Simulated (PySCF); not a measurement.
## Two probes of the same atoms: core binding energy and nuclear shielding

SiH2Me(NHEt), C₃H₁₁NSi.
Geometry (PBE0-D3(BJ)/def2-SVP, Å), atoms numbered from 1 in this order:
```xyz
16
C3H11NSi angstrom
Si     0.5404    1.1559    0.2827
H      0.2173    1.2459    1.7510
H      2.0271    0.9945    0.1904
C     -0.0411    2.7375   -0.5378
H      0.4406    3.6136   -0.0763
H     -1.1300    2.8621   -0.4268
H      0.1981    2.7333   -1.6120
N     -0.1698   -0.1913   -0.5465
C      0.2240   -1.5726   -0.3752
C     -0.5095   -2.3122    0.7360
H     -1.1193   -0.0812   -0.8878
H      0.0903   -2.1169   -1.3282
H      1.3098   -1.5953   -0.1759
H     -0.3469   -1.8238    1.7096
H     -0.1699   -3.3573    0.8150
H     -1.5955   -2.3263    0.5485
```

Binding energies: delta-SCF UKS SCAN, pcX-2 on the ionised atom, pcseg-1 elsewhere, spin-free X2C (PySCF 2.14.0). Shieldings: GIAO PBE0/pcSseg-1, non-relativistic, same geometry.

| atom | isotropic shielding (ppm) |
| --- | --- |
| C4 | 189.2 |
| C9 | 142.2 |
| C10 | 162.5 |

Problem. What are the C 1s binding energies of these atoms?

Solution. 
```json
{"atom": "C4", "environment": "carbon bonded to Si and 3 H", "C 1s (eV)": "290.11", "isotropic shielding (ppm)": "189.2"}
{"atom": "C10", "environment": "carbon bonded to C and 3 H", "C 1s (eV)": "290.47", "isotropic shielding (ppm)": "162.5"}
{"atom": "C9", "environment": "carbon bonded to C, N and 2 H", "C 1s (eV)": "291.44", "isotropic shielding (ppm)": "142.2"}
```

Problem. Among the listed atoms, is the one with the highest binding energy also the least shielded?

Solution. Yes: C9 has both (291.44 eV, 142.2 ppm).

By binding energy: C4 < C10 < C9. By shielding: C9 < C10 < C4.

The structure is a single PBE0-D3(BJ)/def2-SVP conformer in the gas phase; no vibrational or solvent corrections.

Run times: of two timed runs behind this (inputs of 16 atoms), the shorter needed 19 s of wall time and the longer 45 s, on one thread of Arm Neoverse V1. Of these: PBE0/pcSseg-1 NMR shielding, 19 s. The hosts were shared with other jobs.
